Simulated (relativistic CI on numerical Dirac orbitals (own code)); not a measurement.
**Line list: Electric-dipole lines, At¹⁵⁺**

Method of calculation: Dirac-Coulomb-Breit CI, separate exchange-only KLI orbitals for each configuration, QED by a radiative potential, unscaled Slater integrals (own radial code, finite nucleus).

Configuration list (outside the closed core [Kr] 4d10 4f14): 5s2.5p6.5d2, 5s2.5p6.5d.5f, 5s2.5p5.5d3, 5s2.5p6.5d.6s, 5s2.5p6.5f2, 5s2.5p6.5d.6p, 5s2.5p6.5d.5g, 5s2.5p6.6s2, 5s.5p6.5d3, 5s2.5p5.5d2.5f, 5s2.5p6.5f.6s, 5s2.5p6.6s.6p, 5s2.5p6.5d.6d, 5s2.5p6.5f.6p, 5s2.5p6.6p2. Double excitations out of closed p, d and f shells are left out; levels of such configurations are missing from the list, as are those of other unlisted configurations, and high levels can miss mixing partners. Some configurations lack a partner that the ground configuration has and come out too high, among them 5s2.5p5.5d2.5f.

| λ vac (nm) | Lower | Upper | A (s⁻¹) | log gf | S velocity/length |
| --- | --- | --- | --- | --- | --- |
| 9.6306 | 5s2.5p6.5d2 3F_2 [1] | 5s2.5p5.5d3 3D°_1 [138] | 1.09e+12 | 0.66 | 0.76 |
| 9.7666 | 5s2.5p6.5d2 3P_2 [4] | 5s2.5p5.5d3 3S°_1 [147] | 1.20e+12 | 0.71 | 0.72 |
| 9.8675 | 5s2.5p6.5d2 3P_2 [4] | 5s2.5p5.5d3 3F°_3 [143] | 5.86e+11 | 0.78 | 0.69 |
| 9.8835 | 5s2.5p6.5d2 3F_4 [5] | 5s2.5p5.5d3 3F°_4 [144] | 1.35e+12 | 1.25 | 0.72 |
| 9.8937 | 5s2.5p6.5d2 3F_4 [5] | 5s2.5p5.5d3 3F°_3 [143] | 6.71e+11 | 0.84 | 0.78 |
| 9.9560 | 5s2.5p6.5d2 1G_4 [7] | 5s2.5p5.5d3 1F°_3 [151] | 7.24e+11 | 0.88 | 0.82 |
| 9.9672 | 5s2.5p6.5d2 3P_2 [8] | 5s2.5p5.5d3 1D°_2 [154] | 1.05e+12 | 0.89 | 0.79 |
| 9.9947 | 5s2.5p6.5d2 3P_2 [8] | 5s2.5p5.5d3 3D°_3 [153] | 9.40e+11 | 0.99 | 0.77 |
| 10.004 | 5s2.5p6.5d2 1G_4 [7] | 5s2.5p5.5d3 1G°_4 [150] | 1.41e+12 | 1.28 | 0.70 |
| 10.056 | 5s2.5p6.5d2 1G_4 [7] | 5s2.5p5.5d3 3G°_5 [149] | 1.23e+12 | 1.31 | 0.75 |
| 10.318 | 5s2.5p6.5d2 3F_2 [1] | 5s2.5p5.5d3 3F°_2 [118] | 9.19e+11 | 0.87 | 0.74 |
| 10.539 | 5s2.5p6.5d2 3F_3 [3] | 5s2.5p5.5d3 3H°_4 [125] | 4.53e+11 | 0.83 | 0.77 |
| 10.660 | 5s2.5p6.5d2 3F_4 [5] | 5s2.5p5.5d3 3I°_5 [130] | 5.58e+11 | 1.02 | 0.78 |
| 10.780 | 5s2.5p6.5d2 3F_4 [5] | 5s2.5p5.5d3 3G°_5 [123] | 3.29e+11 | 0.80 | 0.78 |
| 11.335 | 5s2.5p6.5d2 3F_2 [1] | 5s2.5p6.5d.5f 1F°_3 [106] | 8.84e+11 | 1.08 | 0.79 |
| 11.419 | 5s2.5p6.5d2 3F_2 [1] | 5s2.5p6.5d.5f 3G°_3 [103] | 5.50e+11 | 0.88 | 0.80 |
| 11.855 | 5s2.5p6.5d2 3F_3 [3] | 5s2.5p6.5d.5f 3G°_4 [109] | 4.37e+11 | 0.92 | 0.83 |
| 11.953 | 5s2.5p6.5d2 3F_4 [5] | 5s2.5p6.5d.5f 1H°_5 [112] | 2.92e+11 | 0.84 | 0.91 |
| 12.268 | 5s2.5p6.5d2 3F_4 [5] | 5s2.5p6.5d.5f 3G°_5 [101] | 2.62e+11 | 0.81 | 0.84 |
| 12.935 | 5s2.5p6.5d2 1G_4 [7] | 5s2.5p6.5d.5f 3F°_4 [99] | 2.99e+11 | 0.83 | 0.75 |

Terms are leading LS components. Brackets give the number of a level in order of energy, since labels repeat. The list gives strong lines, with weight on those to low levels, among the lowest 200 of 742 levels, so that lines to higher ones, which can be the strongest, are missing. Levels whose partners in the same complex of configurations lie outside the list can be far off, and so can their lines. Rates are taken at the computed energies, electric ones in the length gauge. A velocity-to-length ratio far from 1 marks an uncertain rate.

At this charge transitions that keep the count of f electrons are usually good to a few per cent. Terms inside the open d or f shell come out 10 to 20 % too wide with unscaled integrals. Levels and lines within the n = 5 or 6 shells can be off by up to 10 % or somewhat more, and those that change n by about 2 %, since core polarisation is missing. Levels that differ in their count of f electrons can be misplaced by several ten thousand cm⁻¹, since the correlation energy of f electrons is missing or only estimated; rates across such gaps can be off by orders of magnitude.

LS names give the leading component of a level, which can be under half, so a name can repeat, a term be missing and a line seem to break the LS rules.

The calculation behind this took 2.6 s of wall time on one thread of Arm Neoverse N1. The host was shared with other jobs.
